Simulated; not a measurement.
`C/C(F)=[CH]/[GeH3]` + dimethylamine → `C[N](C)[GeH3]` + `C=C(C)F` at 500 K and 1 bar (ligand exchange at a Ge–C bond).

Isolated molecules relaxed with PBE0-D4/def2-TZVP; ΔE leaves out vibrations. CBS: MP2 limit from def2 TZ/QZ plus the TZ coupled-cluster correction, frozen cores. For Ge outer-core shells are correlated without core-valence functions, which leaves a few kJ/mol of doubt a bond. Scalar relativity is left out up to krypton.

```tsv
species	CCSD(T)/CBS energy (Eh)	H − E (kJ/mol)	S (J/(mol·K))
`C/C(F)=[CH]/[GeH3]`	-2294.24476	274.5	427.5
`CNC`	-135.00321	273.8	313.8
`C[N](C)[GeH3]`	-2212.31524	322.7	403.6
`C=C(C)F`	-216.93493	222.3	328.8
```

H − E and S are ideal-gas, rigid-rotor, harmonic terms from PBE0-D4/def2-TZVP. 1 Eh = 2625.50 kJ/mol, R = 8.31446 J/(mol·K).

Q: By hand: ΔE, ΔH, ΔS and ΔG.

A: ΔE = (-2212.31524) + (-216.93493) − (-2294.24476) − (-135.00321) = -0.00220 Eh = -5.8 kJ/mol. Δ(H − E) = 322.7 + 222.3 − 274.5 − 273.8 = -3.3, so ΔH = -9.1 kJ/mol. ΔS = 403.6 + 328.8 − 427.5 − 313.8 = -8.9 J/(mol·K). ΔG = -9.1 − 500 × (-8.9)/1000 = -4.6 kJ/mol.

Q: By hand: the equilibrium constant, and the temperature at which ΔG would vanish if ΔH and ΔS stayed fixed.

A: log₁₀ K = −ΔG/(RT ln 10) = 0.5. ΔG = 0 at ΔH/ΔS = 1022 K, though so small a ΔH makes that figure unsure.

TΔS isn't small against ΔH here. The sign of ΔG lies within the doubt. A doubt of 5 kJ/mol in ΔE shifts log₁₀ K by 0.5 here. Modes under 60 cm⁻¹, often nearly free rotors, make the harmonic entropy too high. These are equilibria of isolated gas molecules and say nothing of rates. Largest T1 diagnostic: 0.012 (customary marks: 0.02 for closed shells, 0.045 for open ones).

Wall-clock times of runs on species here (9 to 13 atoms): PBE0-D4/def2-TZVP relaxation (4 runs), 11 s to 2.2 min each; PBE0-D4/def2-TZVP vibrational analysis (4 runs), 53 s to 3.8 min each. They ran on 2 to 4 threads of Arm Neoverse V1 (where recorded). Some hosts were shared, so the times are rough. The program was a development build.
